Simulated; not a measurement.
Reactions of `FC(F)(F)C[O][Hf]([F])([F])[F]`.

Calculated with an electronic-structure code (gas phase, PBE0-D4/def2-TZVP geometries, no zero-point term in ΔE). CCSD(T)/CBS adds triple-zeta CCSD(T) − MP2 to the extrapolated MP2 energy (def2 sets, frozen cores). This one scheme is used for every species. DFT in def2-TZVPP. Elements past krypton have def2 core potentials. For Br, Ga, Hf, In, Se, Ti outer-core shells are correlated without core-valence functions, which leaves a few kJ/mol of doubt a bond. Scalar relativity is left out up to krypton. One conformer a species, not always the lowest. Close contacts that the SMILES don't draw, and that count in the energies: F···In 2.52 Å in `[F][In]([F])[O]CC(F)(F)F`; F···Al 2.03 Å in `[F][Al]([F])[O]CC(F)(F)F`.

| reaction | CCSD(T)/CBS(def2) (kcal/mol) |
| --- | --- |
| `FC(F)(F)C[O][Hf]([F])([F])[F]` + H₂S → `[F][Hf]([F])([F])[SH]` + `OCC(F)(F)F` | 11.7 |
| `FC(F)(F)C[O][Hf]([F])([F])[F]` + HBr → `FC(F)(F)CBr` + `[OH][Hf]([F])([F])[F]` | -5.0 |
| `FC(F)(F)C[O][Hf]([F])([F])[F]` + `[OH][Ti]([F])([F])[F]` → `[OH][Hf]([F])([F])[F]` + `FC(F)(F)C[O][Ti]([F])([F])[F]` | -1.1 |
| `FC(F)(F)C[O][Hf]([F])([F])[F]` + `CNC` → `C[N](C)[Hf]([F])([F])[F]` + `OCC(F)(F)F` | 15.9 |
| `FC(F)(F)C[O][Hf]([F])([F])[F]` + NH₃ → `[NH2][Hf]([F])([F])[F]` + `OCC(F)(F)F` | ? |
| `FC(F)(F)C[O][Hf]([F])([F])[F]` + `[OH][GaH2]` → `FC(F)(F)C[O][GaH2]` + `[OH][Hf]([F])([F])[F]` | ? |
| `FC(F)(F)C[O][Hf]([F])([F])[F]` + `[NH2][Ti]([F])([F])[F]` → `[NH2][Hf]([F])([F])[F]` + `FC(F)(F)C[O][Ti]([F])([F])[F]` | 3.0 |
| `FC(F)(F)C[O][Hf]([F])([F])[F]` + `[F][In]([F])[F]` → `[F][Hf]([F])([F])[F]` + `[F][In]([F])[O]CC(F)(F)F` | -7.9 |
| `FC(F)(F)C[O][Hf]([F])([F])[F]` + `[F][Al]([F])[SH]` → `[F][Hf]([F])([F])[SH]` + `[F][Al]([F])[O]CC(F)(F)F` | 3.8 |
| `FC(F)(F)C[O][Hf]([F])([F])[F]` + `[F][Ti]([F])([F])[SeH]` → `[F][Hf]([F])([F])[SeH]` + `FC(F)(F)C[O][Ti]([F])([F])[F]` | ? |

(1) Fill in the missing values. (Best estimate.)

Largest T1 diagnostic: 0.024, for `[NH2][Ti]([F])([F])[F]`.

Results:

(1) The calculation gave: `FC(F)(F)C[O][Hf]([F])([F])[F]` + NH₃ → `[NH2][Hf]([F])([F])[F]` + `OCC(F)(F)F`: +17.6 kcal/mol; `FC(F)(F)C[O][Hf]([F])([F])[F]` + `[OH][GaH2]` → `FC(F)(F)C[O][GaH2]` + `[OH][Hf]([F])([F])[F]`: -0.5 kcal/mol; `FC(F)(F)C[O][Hf]([F])([F])[F]` + `[F][Ti]([F])([F])[SeH]` → `[F][Hf]([F])([F])[SeH]` + `FC(F)(F)C[O][Ti]([F])([F])[F]`: +0.6 kcal/mol.

Wall times of runs on species here (2 to 13 atoms): PBE0-D4/def2-TZVPP single point (23 runs), 0.25 to 13 s each on 2 to 4 threads, plus one NVIDIA H100 GPU for 5 of the runs; PBE0-D4/def2-TZVP relaxation (23 runs), 0.6 s to 2 min each on 2 to 4 threads, plus one NVIDIA H100 GPU for 5 of the runs; CCSD(T)/def2-TZVPP single point (23 runs), 0.3 s to 3.9 min each on 2 to 4 threads, plus one NVIDIA H100 GPU for 6 of the runs; PBE0-D4/def2-TZVP vibrational analysis (22 runs), 2.9 s to 4.6 min each on 2 to 4 threads, plus one NVIDIA H100 GPU for 4 of the runs. They ran on various AMD EPYC, Arm Neoverse and Intel Xeon processors (where recorded). Some hosts and some GPUs were shared with other jobs. The program was a development build.
